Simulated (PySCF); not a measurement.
The isolated species Al(CNMe)F3, `C[N+]#[C-]->[Al]([F])([F])[F]` is ionised with synchrotron light (hν = 2000.0 eV). Calculated photoelectron kinetic energies of its computed core levels, recoil neglected:

```
line  kinetic energy (eV)
   1              1705.74
   2              1705.29
   3              1591.31
   4              1308.94
   5               432.14
```

Computed, not measured: PySCF 2.14.0, delta-SCF UKS SCAN, pcX-2 on the ionised atom, pcseg-1 elsewhere, spin-free X2C.

Which element, shell and site does each line come from? Bonds: Al1–C2, Al1–F8, Al1–F9, Al1–F10, C2–N3, N3–C4. Hydrogens: H5, H6, H7 on C4.

Against the vacuum level, binding energy = hν − kinetic energy.

| line | binding energy (eV) | level | atoms | environment |
| --- | --- | --- | --- | --- |
| 1 | 294.26 | C 1s | C2 | carbon bonded to Al and N |
| 2 | 294.71 | C 1s | C4 | carbon bonded to N and 3 H |
| 3 | 408.69 | N 1s | N3 | nitrogen bonded to 2 C |
| 4 | 691.06 | F 1s | F8/F9/F10 | fluorine bonded to Al |
| 5 | 1567.86 | Al 1s | Al1 | aluminium bonded to C and 3 F |

Lowest listed C 1s: C2, bonded to N and Al. Highest, 0.45 eV above it: C4, bonded to N and 3 H.

What is the longest wavelength that can ionise F 1s of F8/F9/F10 vertically?

λ = hc/E = 12398.42 eV Å / 691.06 eV = 17.941 Å.

Other core shells, valence and Auger electrons aren't listed. Topologically equivalent atoms share the value of their first member; where this conformer doesn't relate them by symmetry, their own values could differ. Geometry: PBE0-D3(BJ)/def2-SVP; no solvent, vibrations or thermal averaging.

Time: 38 s; peak memory 0.49 GiB. Hardware: an Arm Neoverse V1 with one thread, on a shared host.
